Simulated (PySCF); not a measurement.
Geometries of 2 isomers of C4H5BrO, from PBE0-D3(BJ)/def2-SVP geometry optimisation, gas phase in PySCF. One conformer each, no zero-point energy, no frequencies.

**Question.** Which is lower in electronic energy at this level?
A.
```xyz
11
angstrom
C     -1.709    0.074    0.582
O     -0.696   -0.924    0.628
C      0.476   -0.559    0.183
C      1.729   -0.837   -0.081
C      1.220    0.486   -0.492
Br     0.802    0.870   -2.412
H     -2.659   -0.438    0.773
H     -1.735    0.555   -0.407
H     -1.540    0.833    1.361
H      2.586   -1.502   -0.108
H      1.528    1.449   -0.062
```
B.
```xyz
11
angstrom
C     -2.220   -0.681   -0.417
C     -0.936   -0.376   -0.582
O     -0.135   -0.102    0.489
C      1.180    0.100    0.320
C      1.830    1.120    0.875
Br     2.102   -1.242   -0.673
H     -2.664   -0.738    0.579
H     -2.842   -0.874   -1.290
H     -0.449   -0.312   -1.560
H      2.913    1.206    0.802
H      1.258    1.869    1.427
```

**Answer.** B. That is `C=COC(=C)Br`, 20.4 kcal/mol below the other.

| SMILES | atoms numbered as above | E (Eh) | relative (kcal/mol) | relative (kJ/mol) | dipole (D) |
| --- | --- | --- | --- | --- | --- |
| C=COC(=C)Br | [CH2:1]=[CH:2][O:3][C:4](=[CH2:5])[Br:6] | -2803.71003 | 0.0 | 0.0 | 0.90 |
| COC1=C[C@H]1Br | [CH3:1][O:2][C:3]1=[CH:4][C@H:5]1[Br:6] | -2803.67756 | 20.4 | 85.2 | 2.77 |

As drawn, the higher has a three-membered ring, which the lower lacks.

Run times: of two timed runs behind this (PBE0-D3(BJ)/def2-SVP geometry optimisation; inputs of 11 atoms), the shorter needed 40 s of wall time and the longer 2.7 min, on one thread of AMD EPYC (where recorded). Some hosts were shared with other jobs.
